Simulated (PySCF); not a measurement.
Level of theory: PySCF 2.14.0 with TPSSh-D3(BJ)/def2-TZVP // PBE-D3(BJ)/def2-SVP. All species are isolated molecules in the gas phase. One relaxed conformer stands for a flexible species; it need not be the lowest. 

Reference species: [Au(CNH)(OH)] (neutral, multiplicity 1).

```
Item                                                            Result
------------------------------------------------------------  --------
HOMO                                                          -6.13 eV
mean distance from the central atom to its bonded neighbours   1.926 Å
HOMO–LUMO gap                                                  4.52 eV
coordination number                                                  2
```

After one change: the HOMO decreases by 1.14 eV; the mean distance from the central atom to its bonded neighbours rises by 0.129 Å; the HOMO–LUMO gap goes up by 0.71 eV; the coordination number is nearly the same.

Problem. Which change was made? The new species is one of these.
(A) [Au(H2O)(H)]
(B) [Au(CO)(CN)]
(C) [Au(H2O)(CN)]
(D) [Au(CNH)(H)]

Solution. C, [Au(H2O)(CN)]
